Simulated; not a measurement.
Reactions of `CCB(F)S`.

Isolated molecules relaxed with PBE0-D4/def2-TZVP; ΔE leaves out vibrations. CCSD(T)/CBS adds triple-zeta CCSD(T) − MP2 to the extrapolated MP2 energy (def2 sets, frozen cores). This one scheme is used for every species. Functionals use def2-TZVPP. Elements past krypton have def2 core potentials. For Ga, Ge, I outer-core shells are correlated without core-valence functions, which leaves a few kJ/mol of doubt a bond. Scalar relativity is left out up to krypton. One conformer a species, not always the lowest. Close contacts that the SMILES don't draw, and that count in the energies: Ga···S 2.62 Å in `S[CH2][GaH2]`.

```tsv
reaction	B2PLYP (kJ/mol)	MP2/CBS(def2) (kJ/mol)	r2SCAN-D4 (kJ/mol)
`CCB(F)S` + `OC1=CB1` → `CCB(O)S` + `FC1=CB1`	51	50	50
`CCB(F)S` + `B[O][GeH3]` → `BOB(F)S` + `C[CH2][GeH3]`	-50	-56	-53
`CCB(F)S` + `C=C[CH2][GaH2]` → `C=CB(F)CC` + `S[CH2][GaH2]`	75	84	83
`CCB(F)S` + NH₃ → `NB(F)S` + `CC`	-109	-103	-106
`CCB(F)S` + `C[O][Al]([CH3])[OH]` → `COB(F)S` + `C[CH2][Al]([CH3])[OH]`	26	27	25
`CCB(F)S` + `B[SiH2]CF` → `CCB(F)F` + `B[SiH2]CS`	-135	-147	-131
`CCB(F)S` + `[SiH3][SiH2][GeH3]` → `FB(S)[SiH2][SiH3]` + `C[CH2][GeH3]`	61	60	64
`CCB(F)S` + `O[SiH3]` → `FB(S)O[SiH3]` + `CC`	-131	-126	-129
`CCB(F)S` + `O[SiH3]` → `CCB(S)O[SiH3]` + H–F	18	2	16
`CCB(F)S` + `[OH][AlH][I]` → `CC[O][AlH][I]` + `FBS`	83	93	87
```

(1) Give the CCSD(T)/CBS values in the same order. (An estimate is asked.)

Largest T1 diagnostic: 0.015, for `FB(S)[SiH2][SiH3]`.

## Answers

(1) Computed: 48, -56, 75, -102, 25, -140, 59, -126, 6, 87 kJ/mol.

Wall times of runs on species here (2 to 15 atoms): PBE0-D4/def2-TZVPP single point (28 runs), 0.15 to 6 s each on 2 to 4 threads, plus one NVIDIA H100 GPU for one of the runs; PBE0-D4/def2-TZVP vibrational analysis (23 runs), 1.2 s to 3.8 min each on 2 to 4 threads. They ran on various AMD EPYC, Arm Neoverse and Intel Xeon processors (where recorded). Some hosts and some GPUs were shared, so the times are rough. The program was a development build.
